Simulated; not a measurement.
Someone proposes this structure and relaxes it. C3H12Si2 (intended: SMILES CC(C)([SiH3])[SiH3]), every atom displaced at random, sigma 0.30 A.

```xyz
17

C      0.1784    -1.4708     1.4169
C     -0.5381     0.4158     0.0821
C      0.2289    -0.9670    -1.1233
Si    -1.6963     1.2345    -0.1801
Si     1.8863     1.0557     0.4839
H     -0.9654    -1.9729     1.3544
H     -0.6930    -0.4155     1.5074
H      1.2747    -1.7494     1.5672
H      0.3952    -0.6484    -2.3857
H     -1.4174    -1.9435    -0.9668
H      1.2883    -1.2925    -1.6354
H     -3.1224    -0.0339     0.1993
H     -1.7375     2.0148     1.0659
H     -1.4738     2.1669    -1.2463
H      1.5155     1.8293     1.3908
H      2.9862    -0.0475    -0.5794
H      1.8903     1.8244    -0.9511
```
Charge 0, spin multiplicity 1.

Question: Describe the outcome of relaxing it with PBE0/def2-TZVP, restricted.

Answer: After 16 energy evaluations the energy has fallen by 557.4 kcal/mol and the intended bonds are there. Against the start: Newly counted as bonds: C1–C2 (2.42 → 1.54 Å), C1–H7 (1.37 → 1.09 Å), C2–C3 (1.99 → 1.54 Å), C2–Si5 (2.54 → 1.89 Å), C3–H9 (1.31 → 1.09 Å), C3–H10 (1.92 → 1.10 Å), Si4–H12 (1.95 → 1.49 Å), Si5–H16 (1.89 → 1.49 Å). The end point (C2v): minimum.

Final geometry:
```xyz
17

C     -0.0535    -1.0217     1.2357
C     -0.0007    -0.1150    -0.0027
C      0.0412    -0.9636    -1.2820
Si    -1.5351     0.9800    -0.0353
Si     1.5471     0.9583     0.0805
H     -0.9390    -1.6668     1.2132
H     -0.0847    -0.4514     2.1682
H      0.8224    -1.6787     1.2794
H      0.0799    -0.3509    -2.1869
H     -0.8427    -1.6069    -1.3562
H      0.9186    -1.6200    -1.2898
H     -2.7496     0.1175    -0.0995
H     -1.6165     1.8195     1.1913
H     -1.5266     1.8731    -1.2263
H      1.5494     1.7947     1.3119
H      2.7508     0.0788     0.1040
H      1.6390     1.8530    -1.1057
```

Another start of this set ends 27.2 kcal/mol lower at this level (C[Si](C)(C)[SiH3]; C3v). Bonds are judged by distance (1.2 times the sum of covalent radii, 1.32 for bridging hydrogen, 1.5 where pieces are held stiffly; atoms across a flat four-ring of two O, N, S or halogen bridges, and doubly bridged s-block atoms, are not joined).
